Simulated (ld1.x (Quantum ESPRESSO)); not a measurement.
**Reading a pseudo-wave (uranium (U))**

Columns: radius, all-electron u(r) and pseudo u(r) of the 6p shell (level -36.49 eV) of uranium in the configuration [Xe] 4f14 5d10 6s2 5f3 6p6 6d1 7s0 7p0; LDA (PZ), scalar-relativistic, TM scheme, ld1.x (Quantum ESPRESSO) 7.5.

```tsv
r (bohr)	all-electron	pseudo
0.165	-0.0230	0.0217
0.330	0.2120	0.0843
0.495	-0.3433	0.1815
0.660	-0.4442	0.3028
0.825	-0.1460	0.4354
0.990	0.2457	0.5652
1.155	0.5656	0.6787
1.320	0.7689	0.7646
1.485	0.8654	0.8156
1.650	0.8826	0.8292
1.815	0.8473	0.8080
1.980	0.7813	0.7585
2.145	0.7002	0.6896
2.310	0.6143	0.6106
2.475	0.5304	0.5295
2.640	0.4521	0.4520
2.805	0.3814	0.3814
2.970	0.3190	0.3190
3.135	0.2649	0.2649
3.300	0.2187	0.2187
3.465	0.1796	0.1796
3.630	0.1468	0.1468
3.795	0.1195	0.1195
3.960	0.0969	0.0969
4.125	0.0784	0.0784
4.290	0.0632	0.0632
```

Task: How many radial nodes do the two functions have?

Result: The all-electron 6p function has n − l − 1 = 4 (the table is too coarse to show those close to the nucleus); the pseudo-wave has 0, since the states of the same l below it are removed with the core.

Task: At about which radius was the pseudo-wave matched?

Result: 2.95 bohr. The columns agree to 0.0005 from 2.64 bohr on; several derivatives are matched, so the curves merge somewhat inside the radius.

Task: Where does each function peak?

Result: Outermost all-electron maximum near 1.65 bohr, pseudo maximum near 1.65 bohr (to the table’s step).

Task: Is the pseudo-wave norm-conserving?

Result: Yes: the TM scheme keeps the norm inside the radius equal to the all-electron one, which fixes the energy derivative of the logarithmic derivative at the level.

The run behind this needed 2.7 s (wall time) on one thread (processor not recorded).
